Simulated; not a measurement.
`C[CH](C)[Zn][F]` + CH₄ → `[CH3][Zn][F]` + `CCC`  (formal exchange of groups at a Zn–C bond)

Computed with an electronic-structure code on PBE0-D4/def2-TZVP structures; ΔE is electronic, products minus reactants. CBS: MP2 limit from def2 TZ/QZ plus the TZ coupled-cluster correction, frozen cores. This one scheme is used for every species. Functionals use def2-TZVPP. HSE06 is defined as in plane-wave codes. Scalar relativity is left out up to krypton. One conformer a species, not always the lowest.

```
             level  ΔE (kJ/mol)  difference from CCSD(T)/CBS
         revPBE-D4        -12.1                          6.1
           BLYP-D4        -11.7                          6.5
      CAM-B3LYP-D4        -19.6                         -1.4
           ωB97M-V        -19.2                         -1.0
            B2PLYP        -19.2                         -1.0
              BLYP        -17.7                          0.5
              PBE0        -20.6                         -2.4
           r2SCAN0        -20.5                         -2.3
             HSE06        -20.5                         -2.3
             BHLYP        -24.5                         -6.3
           LC-ωPBE        -23.0                         -4.8
      MP2/def2-SVP        -11.3                          6.9
  CCSD(T)/def2-SVP        -12.2                          6.0
    MP2/def2-QZVPP        -16.4                          1.8
SCS-MP2/def2-QZVPP        -18.3                         -0.1
      HF/CBS(def2)        -31.1                        -12.9
       CCSD(T)/CBS        -18.2                            0
```

Largest T1 diagnostic among the species: 0.016.

From r2SCAN to r2SCAN0 (25 % exact exchange), in def2-TZVPP and without D4, ΔE moves by −3.7 kJ/mol. In def2-TZVPP, CCSD(T) changes the Hartree–Fock value by +12.5 kJ/mol (the triples alone add +2.6 kJ/mol) and MP2 by +14.3 kJ/mol. The D4 term adds +4.9 kJ/mol with B3LYP and +2.7 kJ/mol with PBE0; it sums over pairs of atoms, weighted by their polarisabilities, and B3LYP, whose exchange is more repulsive, gets the larger term.

B3LYP here is the variant with VWN-RPA as its local correlation; programs differ in this.

Wall times of runs on species here (5 to 12 atoms): CCSD(T)/def2-SVP single point (2 runs), 0.2 to 2.2 s each on 2 threads; PBE0-D4/def2-TZVPP single point (4 runs), 0.25 to 6 s each on 2 to 8 threads; B3LYP-D4/def2-TZVPP single point (4 runs), 0.4 to 8.6 s each on 2 to 8 threads; CCSD(T)/def2-QZVPP single point, 4.8 s on 2 threads; PBE0-D4/def2-TZVP relaxation (4 runs), 0.85 to 19 s each on 2 to 8 threads; PBE0-D4/def2-TZVP vibrational analysis (4 runs), 1.7 s to 2.6 min each on 2 to 8 threads. They ran on Arm Neoverse V1 or Intel Xeon 6975P-C (where recorded). Some hosts were shared, so the times are rough. The program was a development build.
